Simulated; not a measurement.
Coulomb parameter of the 4d shell of the silver ion Ag2+ in the model configuration [Kr] 4d8 5p1, as a second difference U = [E(n + 0.5) + E(n - 0.5) - 2 E(n)] / (0.5)^2 with all orbitals relaxed. "Bare": the charge of the atom changes with n. "Screened": the 5p shell takes up the change at fixed total charge, which measures U(4d,4d) + U(5p,5p) - 2 U(4d,5p). Method: Dirac Kohn-Sham, PBE, spin-unpolarised, spherical densities, point nucleus; open shells are shared between the two j in proportion to 2j + 1; computed with a radial shooting solver on a logarithmic mesh with Libxc functionals. Estimate both.

Answer. U(bare) = 14.374 eV, U(screened by 5p) = 3.486 eV.

Run times: 5 timed runs behind this needed 0.18 s of wall time each, on one thread (processor not recorded).
